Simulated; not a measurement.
Reactions of CH₅BClNO (`NB(Cl)CO`).

Isolated molecules relaxed with PBE0-D4/def2-TZVP; ΔE leaves out vibrations. CBS: MP2 limit from def2 TZ/QZ plus the TZ coupled-cluster correction, frozen cores. Small cases extrapolate CCSD(T) itself. Functionals use def2-TZVPP. No spin–orbit coupling; open shells (•) take unrestricted orbitals. For Br, Se outer-core shells are correlated without core-valence functions, which leaves a few kJ/mol of doubt a bond. Scalar relativity is left out up to krypton. One conformer a species, not always the lowest.

| reaction | PBE-D4 (kJ/mol) | HF/CBS(def2) (kJ/mol) | CCSD/CBS(def2) (kJ/mol) | B2PLYP (kJ/mol) | CCSD(T)/CBS(def2) (kJ/mol) |
| --- | --- | --- | --- | --- | --- |
| `NB(Cl)CO` + NH₃ → `NB(N)CO` + HCl | 10 | 5 | 7 | 7 | 8 |
| `NB(Cl)CO` + HBr → `NB(Cl)Br` + CH₃OH | -63 | -68 | -65 | -66 | -66 |
| `NB(Cl)CO` + H₂Se → `OC[SeH]` + `NBCl` | 32 | 38 | 39 | 34 | 38 |
| `NB(Cl)CO` → `[CH2]` (triplet) + `NB(O)Cl` | 282 | 113 | 256 | 257 | 268 |
| `NB(Cl)CO` + H–F → `NB(Cl)CF` + H₂O | 9 | 1 | 11 | 8 | 13 |
| `NB(Cl)CO` + H₂ → `CB(N)Cl` + H₂O | -115 | -132 | -128 | -123 | -125 |
| `NB(Cl)CO` → `N[B]Cl`• + `[CH2]O`• | 407 | 312 | 421 | 408 | 428 |
| `NB(Cl)CO` + H₂ → `OCBCl` + NH₃ | 111 | 96 | 106 | 109 | 110 |
| `NB(Cl)CO` + H₂Se → `NB([SeH])CO` + HCl | 31 | 45 | 31 | 36 | 29 |
| `NB(Cl)CO` + `NBF` → `OCNBF` + `NBCl` | 47 | 38 | 48 | 45 | 48 |

Largest T1 diagnostic: 0.016, for `[CH2]O`•.

Extrapolated directly: `NB(Cl)CO` + H₂ → `CB(N)Cl` + H₂O.

Wall times of runs on species here (2 to 12 atoms): PBE-D4/def2-TZVPP single point (23 runs), 0.1 to 3.4 s each; PBE0-D4/def2-TZVP vibrational analysis (20 runs), 0.15 s to 2.9 min each. They ran on 2 to 4 threads of various AMD EPYC and Arm Neoverse processors (where recorded). Some hosts were shared with other jobs. The program was a development build.
